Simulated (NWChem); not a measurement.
# AlH₄OCl; SMILES of its parts O.[Cl][AlH2]

```xyz
7

Al     0.8332    -0.5001    -0.0645
H      1.6133    -0.5959    -1.4392
H      1.4448    -0.9986     1.3189
Cl    -0.5733     1.1429     0.0834
O     -0.6880    -1.8070    -0.2222
H     -1.4761    -1.2361    -0.1979
H     -0.7694    -2.4343     0.5096
```
Atoms are numbered in this order, from 1.

Level: PBE0/def2-SVP (NWChem), optimised geometry, unscaled harmonic frequencies. 

Task: List the harmonic frequencies with IR intensities, and the thermochemistry.

Result: 
| frequency (cm⁻¹) | IR intensity (km/mol) |
|---|---|
| 158 | 16.2 |
| 214 | 59.0 |
| 401 | 8.6 |
| 412 | 93.4 |
| 466 | 70.9 |
| 493 | 36.5 |
| 575 | 229.2 |
| 636 | 141.6 |
| 752 | 239.4 |
| 800 | 348.0 |
| 1599 | 98.6 |
| 1921 | 214.7 |
| 1958 | 200.6 |
| 3745 | 99.7 |
| 3885 | 183.5 |

- zero-point energy: 25.7 kcal/mol
- thermal correction to the enthalpy at 298.15 K (with zero-point energy): 29.8 kcal/mol
- heat capacity Cv: 18.7 cal/(mol K)
- entropy at 298.15 K and 1 atm (symmetry number 1): 73.5 cal/(mol K)
- dipole moment: 4.51 D

Rigid rotor and harmonic oscillator.
